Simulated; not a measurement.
The numbers below are computed, except where a source is named.
Correlation energies from several functionals, in hartree. Species: Be+ [He] 2s1; Li+ [He]; K4+ [Ne] 3s2 3p3; Fr [Rn] 7s1. Code: a radial shooting solver on a logarithmic mesh with Libxc functionals. Model: non-relativistic Kohn-Sham, PBE, spin-polarised, spherical densities, point nucleus. Every spin shell is full or empty, so the densities are truly spherical. Functionals are evaluated on that one density, not self-consistently.

functional,Be+,Li+,K4+,Fr
PW92,-0.17273,-0.13413,-1.2617,-9.0781
PZ,-0.17194,-0.13351,-1.2547,-9.0887
Wigner,-0.10851,-0.10135,-0.71596,-4.6666
PBE,-0.053867,-0.044146,-0.57326,-5.3686
LYP,-0.061587,-0.047682,-0.63292,-4.7038
PW91,-0.061942,-0.049990,-0.63821,-5.7561
AM05,-0.15102,-0.11681,-1.1451,-8.5643
OP (B88),-0.068490,-0.060454,-0.60547,-4.6133
revTPSS,-0.054998,-0.047978,-0.59263,-5.4103
SCAN,-0.050338,-0.040212,-0.57419,-5.3982
r2SCAN,-0.050405,-0.040212,-0.57998,-5.4187
B95,-0.062141,-0.049905,-0.69787,-6.6749
Tao-Mo,-0.037114,-0.030653,-0.52768,-5.2494

Time and hardware: 4 timed runs behind this needed 0.12 to 0.45 s of wall time each, on one thread of Arm Neoverse N1. The hosts were shared with other jobs.
